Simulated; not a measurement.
The technetium ion Tc4+, configuration [Ar] 3d10 4p6 4d5 (not the ground configuration). Method: Dirac Kohn-Sham, PBE, spin-unpolarised, spherical densities, finite nucleus; open shells fill j = l - 1/2 first; Fermi nuclear charge, rms radius 4.4112 fm; computed with a radial shooting solver on a logarithmic mesh with Libxc functionals.

Spin-orbit splittings of the eigenvalues, e(l+1/2) - e(l-1/2), with zeta = 2 splitting/(2l+1) and mean radii in bohr:

shell  occ.  splitting (eV)  zeta (eV)  <r> j=l-1/2  <r> j=l+1/2
2p        6           118.3      78.86       0.1271       0.1318
3p        6           19.81      13.21       0.4086       0.4191
3d       10           3.813      1.525       0.3961       0.3996
4p        6           3.223      2.149        1.108        1.134
4d        5          0.4206     0.1683        1.390        1.400
4f        0        0.007169   0.002048        2.729        2.731
5p        0          0.5987     0.3991        2.681        2.727

The run behind this took 0.16 s (wall time) on one thread (processor not recorded).
